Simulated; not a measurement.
Kinetic energies: the exact non-interacting value of the Kohn-Sham orbitals and orbital-free approximations, as 100 (|E| - |E exact|)/|E exact|, negative where the magnitude is too small. Species: No [Rn] 5f14 7s2; O4+ [He] 2s2; Cd2+ [Kr] 4d10. All-electron calculation, non-relativistic Kohn-Sham, exchange-only LDA, spin-polarised, spherical densities, point nucleus. Program: a radial shooting solver on a logarithmic mesh with Libxc functionals. Every spin shell is full or empty, so the densities are truly spherical. Functionals are evaluated on that one density, not self-consistently.

functional	No	O4+	Cd2+
exact (hartree)	32772.3	67.5027	5456.96
Thomas-Fermi	-4.26	-10.70	-5.36
TF + vW	+28.33	+78.59	+36.73
LC94	+0.04	-0.74	+0.07
revAPBEK	+0.17	+0.06	+0.30
Perdew 92	-0.63	-0.76	-0.67
Thakkar	-0.84	-0.55	-0.56
LKT	+14.52	+50.52	+19.47
PG1	+11.29	+43.30	+15.31
Ernzerhof	-0.45	+1.17	-0.39

Time and hardware: 3 timed runs behind this needed 0.06 to 0.39 s of wall time each, on one thread (processor not recorded).
